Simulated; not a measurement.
Values are calculated unless marked as measured or tabulated.
Species: the chlorine ion Cl4+. Configuration: [He] 2s2 2p5 3s2 3p1 4p1 (not the ground configuration). Level of theory: scalar-relativistic Kohn-Sham, OLYP, spin-polarised, spherical densities, point nucleus; open shells are filled with parallel spins first (a radial shooting solver on a logarithmic mesh with Libxc functionals).

Normalised radial functions P(r) = r R(r), r in bohr:

r          2p up
0.004936  0.0040
0.006377  0.0066
0.008237  0.0107
0.01064   0.0174
0.01374   0.0281
0.01775   0.0451
0.02293   0.0718
0.02963   0.1129
0.03827   0.1750
0.04943   0.2660
0.06386   0.3945
0.08249   0.5672
0.1066    0.7843
0.1376    1.0333
0.1778    1.2828
0.2297    1.4783
0.2967    1.5533
0.3832    1.4566
0.495     1.1865
0.6395    0.8113
0.826     0.4491
1.067     0.1922
1.378     0.0587
1.78      0.0115
2.3       0.0013
2.971     0.0001
3.838     0.0000
4.957     0.0000
6.404     0.0000
8.272     0.0000

2p up: eigenvalue -296.69 eV, 0 radial nodes, <r> = 0.390 bohr, 90 % of the charge inside 0.642 bohr.

Time and hardware: the calculation behind this took 0.13 s (wall time) on one thread (processor not recorded).
